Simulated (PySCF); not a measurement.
BrCs (SMILES [Br][Cs]), singlet, geometry from GFN2-xTB (such geometries of metal compounds can be far from the true shape) (core potentials on Cs).

Here is a job for PySCF.
```python
from pyscf import gto, scf, dft, solvent

mol = gto.M(
    atom='''
Cs   -0.00000000   -0.00000000   -1.19249768
Br    0.00000000    0.00000000    1.87392493
''',
    basis='def2-tzvp',
    ecp={'Cs': 'def2-tzvp'},
    verbose=4,
)

mf = dft.RKS(mol)
mf.xc = 'm062x'
mf = mf.PCM()
mf.with_solvent.method = 'IEF-PCM'
mf.with_solvent.eps = 32.613
mf.kernel()
```

Estimate the total energy that M062X/def2-TZVP, IEF-PCM(methanol) in PySCF returns for this input.

-2594.3992 Eh

Predict the number of basis functions from M062X/def2-TZVP, IEF-PCM(methanol).

77

What is the computed HOMO energy (M062X/def2-TZVP, IEF-PCM(methanol))?

-8.21 eV

Estimate the dipole moment that M062X/def2-TZVP, IEF-PCM(methanol) returns for this input.

12.63 D
